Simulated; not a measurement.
All-electron atom: Fm11+ in [Hg] 5f7 6p2.

All-electron calculation, scalar-relativistic Kohn-Sham, r2SCAN, spin-unpolarised, spherical densities, finite nucleus; meta-GGA in the generalised Kohn-Sham scheme; Fermi nuclear charge, rms radius 5.89 fm (estimated from 0.836 A^(1/3) + 0.57 fm). Program: a radial shooting solver on a logarithmic mesh with Libxc functionals.

Energy parts (eV):
| part | energy |
|---|---|
| total | -943229.34 |
| kinetic | 1152771.78 |
| electron-nucleus | -2410980.51 |
| Hartree | 329753.21 |
| exchange-correlation | -14773.82 |

Orbitals (lengths in bohr, moments of r in powers of bohr; r(max) is where P^2 peaks):
| orbital | occ. | eigenvalue (eV) | r(max) |
|---|---|---|---|
| 1s | 2 | -142903.7 | 0.006917 |
| 2s | 2 | -27808.93 | 0.04224 |
| 2p | 6 | -22388.32 | 0.03707 |
| 3s | 2 | -7362.730 | 0.1203 |
| 3p | 6 | -5882.135 | 0.1252 |
| 3d | 10 | -4756.283 | 0.1029 |
| 4s | 2 | -2111.962 | 0.2668 |
| 4p | 6 | -1628.539 | 0.2891 |
| 4d | 10 | -1197.219 | 0.2916 |
| 4f | 14 | -761.9832 | 0.2499 |
| 5s | 2 | -629.9373 | 0.5435 |
| 5p | 6 | -474.4870 | 0.6069 |
| 5d | 10 | -324.0952 | 0.6724 |
| 5f | 7 | -181.0981 | 0.7811 |
| 6s | 2 | -227.8848 | 1.088 |
| 6p | 2 | -180.8620 | 1.255 |

The highest occupied level is 6p at -180.86 eV. The density falls to 0.001 e/bohr^3 at r = 2.50 bohr. For comparison, the ionisation energy in NIST's Atomic Spectra Database is 209 eV (theoretical). In exact Kohn-Sham theory the highest level is minus the ionisation energy, but local and semilocal functionals leave it too shallow, through self-interaction and a potential that decays too fast; potentials with the right tail come closer. The electron density at the nucleus is 1.368e+07 e/bohr^3 (large components only). Summed over all electrons, <r^2> = 26.44 bohr^2, which gives a Langevin (diamagnetic) susceptibility term of -20.9 x 10^-6 cm^3/mol.

Beside tabulated values, note that spin-unpolarised runs miss the spin-polarisation part of the exchange energy of open shells, and scalar-relativistic runs lack spin-orbit coupling.

Timing: the calculation behind this took 0.14 s of wall time on one thread (processor not recorded).
